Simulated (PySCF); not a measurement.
Electronic structure of cis-[Cr(NH3)2(CN)4]-

The complex cis-[Cr(NH3)2(CN)4]- (charge -1) contains Cr(III), shell d3. The structure is a PBE0-D3(BJ)/def2-SVP geometry optimised for multiplicity 4; coordination octahedral, point group C1, metal–donor distances 2.03–2.15 Å.

```
17

Cr    0.000    0.000    0.000
N     2.136   -0.088    0.006
H     2.625    0.791    0.165
H     2.390   -0.740    0.747
H     2.428   -0.475   -0.890
C    -2.027    0.097    0.001
N    -3.173    0.318   -0.002
N    -0.073    2.144    0.001
H     0.324    2.564    0.840
H     0.318    2.559   -0.843
H    -1.081    2.312    0.003
C     0.111   -2.023    0.000
N     0.301   -3.174    0.003
C     0.191    0.198    2.057
N     0.469    0.483    3.154
C     0.186    0.196   -2.057
N     0.470    0.467   -3.157
```

Method (PySCF 2.14, density fitting): CASSCF(3,5) with orbitals averaged over all microstates of the shell, strongly contracted NEVPT2 on the averaged canonical orbitals; basis x2c-TZVPall on the metal, x2c-SVPall elsewhere; spin-free X2C; IEF-PCM dichloromethane; spin-orbit coupling by state interaction with the mean-field operator over all roots.

## Spin-free states

```csv
2S+1,deg.,cubic parent,free-ion term,CASSCF / cm⁻¹,NEVPT2 / cm⁻¹,f(ED),occupations
4,1,4A2g 1.00,4F 1.00,0,0,–,1.0 1.0 1.0 0.0 0.0
2,1,2Eg 1.00,2G 0.62,18403,16360,–,1.1 1.0 0.9 0.0 0.0
2,1,2Eg 0.98,2G 0.62,18468,16481,–,1.0 1.0 1.0 0.0 0.0
2,1,2T1g 1.00,2G 0.40,19242,17200,–,1.0 1.1 0.9 0.0 0.0
2,1,2T1g 0.98,2G 0.41,19321,17228,–,1.0 1.0 1.0 0.0 0.0
2,1,2T1g 1.00,2G 0.39,19510,17394,–,1.0 0.9 1.0 0.0 0.0
2,1,2T2g 1.00,2D 0.48,27608,25067,–,0.9 0.9 1.0 0.1 0.1
2,1,2T2g 0.99,2D 0.48,27811,25184,–,0.9 0.9 1.1 0.1 0.1
2,1,2T2g 1.00,2D 0.47,28115,25562,–,0.9 1.0 0.9 0.1 0.1
4,1,4T2g 1.00,4F 1.00,21056,25616,7.6e-05,0.9 0.1 1.0 1.0 0.0
4,1,4T2g 1.00,4F 1.00,21716,26417,1.3e-06,0.7 1.0 0.3 0.3 0.7
4,1,4T2g 0.99,4F 1.00,21887,26605,2.7e-07,0.4 0.9 0.6 0.3 0.7
4,1,4T1g 0.99,4F 0.56,30050,33839,3.0e-07,0.7 0.9 0.3 0.7 0.4
4,1,4T1g 1.00,4P 0.50,30961,34469,2.5e-04,0.3 0.8 0.8 0.8 0.4
4,1,4T1g 1.00,4F 0.55,31438,35129,1.4e-04,0.8 0.2 0.9 0.1 1.0
2,1,2A1g 0.99,2G 0.99,36436,39401,–,0.7 0.6 0.7 0.6 0.4
2,1,2T2g 1.00,2G 0.56,38300,41135,–,0.9 0.1 1.0 0.9 0.1
2,1,2T2g 0.88,2G 0.56,38658,41665,–,0.6 0.9 0.4 0.6 0.4
2,1,2T2g 0.99,2G 0.54,38808,41779,–,0.7 0.9 0.4 0.3 0.7
2,1,2T1g 1.00,2H 0.52,39606,42085,–,1.0 0.1 0.9 0.9 0.1
2,1,2T1g 0.99,2H 0.59,40109,42817,–,0.7 1.0 0.3 0.3 0.7
2,1,2T1g 0.89,2H 0.55,40316,43061,–,0.2 0.9 0.8 0.2 0.8
2,1,2Eg 0.99,2D 0.51,42138,43920,–,0.8 0.3 1.0 0.6 0.4
2,1,2Eg 0.99,2D 0.51,42320,44249,–,0.4 1.2 0.4 0.3 0.7
2,1,2T1g 0.99,2P 0.36,45474,47472,–,0.7 0.9 0.4 0.7 0.4
2,1,2T1g 1.00,2P 0.38,45774,47733,–,0.4 0.9 0.7 0.7 0.4
2,1,2T1g 1.00,2H 0.39,46195,48160,–,0.8 0.2 0.9 0.2 0.9
2,1,2T2g 0.99,2F 0.56,53057,52471,–,0.6 0.9 0.5 0.7 0.3
2,1,2T2g 0.99,2F 0.59,53258,52721,–,0.5 0.8 0.6 0.7 0.3
2,1,2T2g 1.00,2F 0.60,53977,53208,–,0.8 0.2 0.9 0.1 0.9
2,1,2A2g 0.99,2F 0.99,55511,54560,–,0.7 0.7 0.7 0.5 0.5
4,1,4T1g 1.00,4F 0.50,48019,54928,4.9e-05,0.0 0.1 1.0 1.0 0.9
4,1,4T1g 1.00,4P 0.55,48307,54948,3.1e-05,0.3 0.7 0.1 0.9 1.0
4,1,4T1g 1.00,4P 0.56,48526,55072,7.8e-07,0.8 0.3 0.0 1.0 0.9
2,1,2Eg 1.00,2D 0.66,66378,65754,–,0.4 0.8 0.4 0.9 0.4
2,1,2Eg 1.00,2D 0.63,66873,66744,–,0.7 0.2 0.7 0.5 0.9
2,1,2T2g 0.99,2D 0.29,61972,67069,–,0.4 0.1 0.6 1.3 0.6
2,1,2T2g 0.98,2D 0.27,62193,67192,–,0.6 0.1 0.4 1.2 0.6
2,1,2T1g 0.99,2H 0.68,60403,67493,–,0.7 0.1 0.2 1.1 0.9
2,1,2T1g 0.99,2H 0.66,60514,67614,–,0.2 0.1 0.8 1.0 1.0
2,1,2T1g 1.00,2H 0.67,60459,67675,–,0.1 0.9 0.1 1.0 1.0
2,1,2T2g 1.00,2D 0.28,62995,68380,–,0.2 0.9 0.1 0.3 1.6
2,1,2T1g 0.99,2F 0.68,69736,73676,–,0.5 0.1 0.5 1.0 0.9
2,1,2T1g 1.00,2F 0.69,69788,73748,–,0.2 0.8 0.1 0.9 1.0
2,1,2T1g 1.00,2F 0.68,69908,73815,–,0.5 0.1 0.5 1.0 0.9
```

Only the lowest 45 spin-free levels are listed. Energies are counted from the ground state at NEVPT2 level. Weights follow the labels. f(ED) is the electric-dipole oscillator strength from the ground state at the fixed geometry, without vibronic coupling; occupations, where given, run over the ligand-field orbitals from the lowest.

## Ligand-field fit

```csv
cm⁻¹,CASSCF
10Dq,21084
B,948
"B, free ion",1155
C,3616
"C, free ion",4321
rms of the fit,386
```

| orbital | CASSCF / cm⁻¹ | metal share | main function |
| --- | --- | --- | --- |
| 1 | 0 | 0.97 | yz 0.54 |
| 2 | 88 | 0.97 | xy 0.96 |
| 3 | 313 | 0.97 | xz 0.55 |
| 4 | 20645 | 0.85 | x2-y2 1.00 |
| 5 | 21791 | 0.85 | z2 1.00 |

ζ = 246 cm⁻¹, against 278 for the free ion.

## Magnetism

The ground multiplet follows a spin Hamiltonian with S = 3/2, g = 1.981, 1.982, 1.983, D = 0.14 cm⁻¹, E/|D| = 0.24 (spin-orbit part alone); the lowest levels hold 100 % of the spin-free ground state. μeff is 3.85 μB at 300 K and 3.84 μB at 10 K; the spin-only value is 3.88 μB.

| T / K | χT / cm³ K mol⁻¹ | μeff / μB | χT along axes a, b, c |
| --- | --- | --- | --- |
| 2 | 1.839 | 3.83 | 1.69 1.86 1.97 |
| 5 | 1.842 | 3.84 | 1.78 1.85 1.89 |
| 10 | 1.843 | 3.84 | 1.81 1.85 1.87 |
| 20 | 1.843 | 3.84 | 1.83 1.84 1.86 |
| 30 | 1.844 | 3.84 | 1.83 1.84 1.85 |
| 50 | 1.845 | 3.84 | 1.84 1.84 1.85 |
| 75 | 1.846 | 3.84 | 1.84 1.85 1.85 |
| 100 | 1.847 | 3.84 | 1.85 1.85 1.85 |
| 150 | 1.850 | 3.85 | 1.85 1.85 1.85 |
| 200 | 1.852 | 3.85 | 1.85 1.85 1.85 |
| 250 | 1.855 | 3.85 | 1.85 1.85 1.86 |
| 300 | 1.857 | 3.85 | 1.86 1.86 1.86 |

Axes in the frame of the coordinates: a = (0.71, -0.70, 0.04); b = (-0.04, -0.09, -0.99); c = (0.70, 0.70, -0.09).

Powder magnetisation at 2 K: 0.80 μB at 0.5 T, 1.47 μB at 1 T, 2.30 μB at 2 T, 2.66 μB at 3 T, 2.90 μB at 5 T, 2.95 μB at 7 T.

NEVPT2 lifts 4T2g-like from 21056 to 25616 cm⁻¹; on the d shell alone it tends to overshoot states that fill the eg-type orbitals. An active orbital has only 0.74 squared overlap with the free ion's shell, so the metal shell alone is a small active space here. NEVPT2 on the d shell alone tends to put d–d bands too high for such charged or covalently bound ions.

The job took 61 s on one thread of Arm Neoverse N1 (shared host), with 218 basis functions and a peak of 0.7 GiB, launched as `OMP_NUM_THREADS=1 python lf_run.py task.json out`.
